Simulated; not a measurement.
Correlation energies from several functionals, in hartree. Species: C3+ [He] 2s1; Mc [Rn] 5f14 6d10 7s2 7p3. Calculated with a radial shooting solver on a logarithmic mesh with Libxc functionals: non-relativistic Kohn-Sham, r2SCAN, spin-polarised, spherical densities, point nucleus; meta-GGA in the generalised Kohn-Sham scheme. Every spin shell is full or empty, so the densities are truly spherical. Functionals are evaluated on that one density, not self-consistently.

functional        C3+       Mc
PW92         -0.20312  -12.517
PZ           -0.20231  -12.534
PBE         -0.056522  -7.6202
PBEsol      -0.072850  -8.4614
OP (B88)    -0.075875  -6.3050
TPSS        -0.054648  -7.6123
SCAN        -0.054506  -7.6641
r2SCAN      -0.054595  -7.6660
Tao-Mo      -0.039294  -7.4865

Run times: of two timed runs behind this, the shorter took 0.1 s of wall time and the longer 0.34 s, on one thread (processor not recorded).
